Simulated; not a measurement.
Dispersion coefficients C6 (hartree bohr^6) between ground-configuration atoms and ions, from the Casimir-Polder integral (3/pi) of alpha_A(iw) alpha_B(iw). Calculated with a radial shooting solver on a logarithmic mesh with Libxc functionals: scalar-relativistic Kohn-Sham, LB94 model potential, spin-polarised, spherical densities, finite nucleus; open shells are filled with parallel spins first (spin-orbit coupling, left out, can overturn this in heavy ions); Fermi nuclear charge, rms radius of each element as measured or else 0.836 A^(1/3) + 0.57 fm. Response by self-consistent Sternheimer equations with the Hartree and adiabatic LDA kernel, the relativistic mass of each level held fixed and spin-orbit coupling left out. For heavy and open-shell atoms this level of theory can miss by tens of per cent.

| C6 | Cm | Tl3+ | Pt+ | Fr | Si | S | Ar+ | Ar3+ |
|---|---|---|---|---|---|---|---|---|
| Cm | 1320 |  |  |  |  |  |  |  |
| Tl3+ | 148.4 | 30.82 |  |  |  |  |  |  |
| Pt+ | 324.1 | 54.52 | 104.2 |  |  |  |  |  |
| Fr | 1797 | 174.6 | 396.2 | 2651 |  |  |  |  |
| Si | 646.2 | 73.67 | 162.7 | 853.9 | 321.9 |  |  |  |
| S | 402.1 | 55.42 | 114.9 | 505.9 | 203.3 | 136.4 |  |  |
| Ar+ | 175.1 | 30.04 | 57.58 | 211.4 | 88.64 | 63.53 | 32.07 |  |
| Ar3+ | 93.67 | 17.05 | 31.92 | 112.1 | 47.23 | 34.41 | 17.76 | 9.904 |

Static polarisabilities (bohr^3): Cm ([Rn] 5f7 6d1 7s2) 93.92, Tl3+ ([Xe] 4f14 5d10) 5.243, Pt+ ([Xe] 4f14 5d9) 14.05, Fr ([Rn] 7s1) 190.0, Si ([Ne] 3s2 3p2) 39.95, S ([Ne] 3s2 3p4) 19.94, Ar+ ([Ne] 3s2 3p5) 7.074, Ar3+ ([Ne] 3s2 3p3) 3.615. The combination rule 2 Ca Cb / ((alpha_b/alpha_a) Ca + (alpha_a/alpha_b) Cb) gives 84.86 for Cm-Ar3+, against 93.67 from the integral.

Timing: 8 timed runs behind this took 0.78 to 4.7 s of wall time each (median 2.1 s), on one thread (processor not recorded).
